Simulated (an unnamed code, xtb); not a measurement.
# Isomers of C2H5BBe in order of energy

5 gas-phase structures of C2H5BBe, found in a search over its isomers (lower ones may exist). Each was relaxed with GFN2-xTB; where two conformers were screened, the lower at r2SCAN-D4/def2-SVP is listed:

A. `[BeH][B]1CC1`, a singlet
B. a singlet given by its coordinates
C. `[BeH]/[CH]=C\B`, a singlet
D. a singlet given by its coordinates
E. `[BeH][CH]=BC`, a singlet

D (Å):

```yaml
atoms:
  - { symbol: C, position_ang: [-0.6818, 0.5461, 1.5163] }
  - { symbol: C, position_ang: [0.6087, 0.6351, 1.7679] }
  - { symbol: B, position_ang: [-2.0467, 0.3099, 1.1793] }
  - { symbol: Be, position_ang: [-1.6873, 0.9502, 2.9331] }
  - { symbol: H, position_ang: [-1.5519, 1.3369, 4.1505] }
  - { symbol: H, position_ang: [-2.8276, 0.3971, 2.1882] }
  - { symbol: H, position_ang: [-2.5071, 0.0985, 0.1309] }
  - { symbol: H, position_ang: [1.1530, 1.5715, 1.7429] }
  - { symbol: H, position_ang: [1.2295, -0.2392, 1.9391] }
```

Close contacts (Å): C1–C2 1.32, C1–B3 1.43, C1–Be4 1.78, B3–Be4 1.90, C2–H8 1.08, C2–H9 1.09, B3–H6 1.28, B3–H7 1.16, Be4–H5 1.28, Be4–H6 1.47.

B (Å):

```yaml
atoms:
  - { symbol: C, position_ang: [-0.8583, 0.3645, -1.9140] }
  - { symbol: C, position_ang: [-0.8975, 1.3414, -1.1910] }
  - { symbol: B, position_ang: [-1.1939, 2.3247, -0.0482] }
  - { symbol: Be, position_ang: [-2.0173, 0.2812, -0.1043] }
  - { symbol: H, position_ang: [-2.5281, -0.9005, -0.0834] }
  - { symbol: H, position_ang: [-0.6526, -0.3056, -2.7030] }
  - { symbol: H, position_ang: [-2.1036, 1.3478, 0.7552] }
  - { symbol: H, position_ang: [-1.9008, 3.2228, -0.3281] }
  - { symbol: H, position_ang: [-0.2895, 2.5437, 0.6721] }
```

Close contacts (Å): C1–C2 1.22, C1–Be4 2.15, C2–B3 1.54, C2–Be4 1.89, B3–Be4 2.20, C1–H6 1.06, B3–H7 1.56, B3–H8 1.18, B3–H9 1.18, Be4–H5 1.29, Be4–H7 1.37.

Task: Estimate their order in r2SCAN-D4/def2-SVP energy at these geometries, lowest first.

Result: Calculated order at r2SCAN-D4/def2-SVP: E (0.0), D (59.8), C (78.0), B (105.9), A (128.0) kJ/mol.

Energies above the lowest of each column, in kJ/mol; the last columns are at B3LYP-D3(BJ)/def2-SVP geometries and were run for some of them only (a dash: not run or not comparable):

```json
{"structure": "E", "GFN2-xTB": "45.8", "HF/STO-3G": "0.0", "r2SCAN-D4/def2-SVP": "0.0", "B3LYP-D3(BJ)/def2-SVP": "0.0", "CCSD(T)/def2-TZVP": "0.0"}
{"structure": "D", "GFN2-xTB": "34.3", "HF/STO-3G": "156.5", "r2SCAN-D4/def2-SVP": "59.8", "B3LYP-D3(BJ)/def2-SVP": "56.1", "CCSD(T)/def2-TZVP": "49.8"}
{"structure": "C", "GFN2-xTB": "31.2", "HF/STO-3G": "34.9", "r2SCAN-D4/def2-SVP": "78.0", "B3LYP-D3(BJ)/def2-SVP": "–", "CCSD(T)/def2-TZVP": "–"}
{"structure": "B", "GFN2-xTB": "0.0", "HF/STO-3G": "126.4", "r2SCAN-D4/def2-SVP": "105.9", "B3LYP-D3(BJ)/def2-SVP": "–", "CCSD(T)/def2-TZVP": "–"}
{"structure": "A", "GFN2-xTB": "78.4", "HF/STO-3G": "78.9", "r2SCAN-D4/def2-SVP": "128.0", "B3LYP-D3(BJ)/def2-SVP": "–", "CCSD(T)/def2-TZVP": "–"}
```

CCSD(T)/def2-TZVP puts E lowest of those it was run on; GFN2-xTB picks B. Some further structures that were screened fall inside this span and aren't listed. Flexible structures stand in one conformer each, not always the lowest. Frequencies (B3LYP-D3(BJ)/def2-SVP) were run for D, E alone.

Over these structures GFN2-xTB departs from r2SCAN-D4/def2-SVP by 37.2 kJ/mol on average once a common shift is removed. The r2SCAN-D4/def2-SVP energy: about 1.6 s on a shared host (unnamed code, xtb 6.7.1).

Hardware for the timed runs behind this: one thread of Arm Neoverse V2. The machines were shared, and the unnamed code was a development build.
